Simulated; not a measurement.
Reactions of C$_{2}$H$_{7}$FSi$_{2}$, SMILES `FC[SiH]1C[SiH2]1`.

Calculated with an electronic-structure code (gas phase, PBE0-D4/def2-TZVP geometries, no zero-point term in ΔE). CCSD(T)/CBS is the MP2 limit (def2-TZVPP, def2-QZVPP) plus CCSD(T) − MP2 in def2-TZVPP, frozen cores. This one scheme is used for every species. DFT in def2-TZVPP. One conformer a species, not always the lowest. Close contacts that the SMILES don't draw, and that count in the energies: H···Si 1.63 Å in `FC[SiH]1C[SiH2]1`; H···Si 1.64 Å in `OC[SiH]1C[SiH2]1`.

```json
{"reaction": "`FC[SiH]1C[SiH2]1` + H₂O → `OC[SiH]1C[SiH2]1` + H–F", "PBE-D4 (kcal/mol)": "-2.3", "CCSD(T)/CBS(def2) (kcal/mol)": "-2.0"}
{"reaction": "`FC[SiH]1C[SiH2]1` → `F[SiH]1CC[SiH2]1`", "PBE-D4 (kcal/mol)": "-62.3", "CCSD(T)/CBS(def2) (kcal/mol)": "-69.5"}
{"reaction": "`FC[SiH]1C[SiH2]1` + H₂S → `S[SiH]1C[SiH2]1` + `CF`", "PBE-D4 (kcal/mol)": "-24.8", "CCSD(T)/CBS(def2) (kcal/mol)": "-26.8"}
{"reaction": "`FC[SiH]1C[SiH2]1` → `CC1(F)[SiH2][SiH2]1`", "PBE-D4 (kcal/mol)": "3.1", "CCSD(T)/CBS(def2) (kcal/mol)": "2.9"}
{"reaction": "`FC[SiH]1C[SiH2]1` + `[OH][AlH][OH]` → `[OH][AlH][O]CF` + `C1[SiH2][SiH2]1`", "PBE-D4 (kcal/mol)": "-1.6", "CCSD(T)/CBS(def2) (kcal/mol)": "-2.5"}
{"reaction": "`FC[SiH]1C[SiH2]1` + NH₃ → `N[SiH]1C[SiH2]1` + `CF`", "PBE-D4 (kcal/mol)": "-18.5", "CCSD(T)/CBS(def2) (kcal/mol)": "-22.0"}
{"reaction": "`FC[SiH]1C[SiH2]1` → `C1[SiH2][SiH2]1` + `[CH]F`", "PBE-D4 (kcal/mol)": "88.6", "CCSD(T)/CBS(def2) (kcal/mol)": "82.7"}
```

Largest T1 diagnostic: 0.018, for `[CH]F`.

Wall-clock times of runs on species here (2 to 13 atoms): PBE-D4/def2-TZVPP single point (15 runs), 0.2 to 3.7 s each; CCSD(T)/def2-QZVPP single point (7 runs), 0.75 to 23 s each; PBE0-D4/def2-TZVP relaxation (15 runs), 0.6 to 45 s each; CCSD(T)/def2-TZVPP single point (15 runs), 0.25 s to 4.6 min each. They ran on 2 to 4 threads of various AMD EPYC, Arm Neoverse and Intel Xeon processors (where recorded). Some hosts were shared, and the program was a development build.
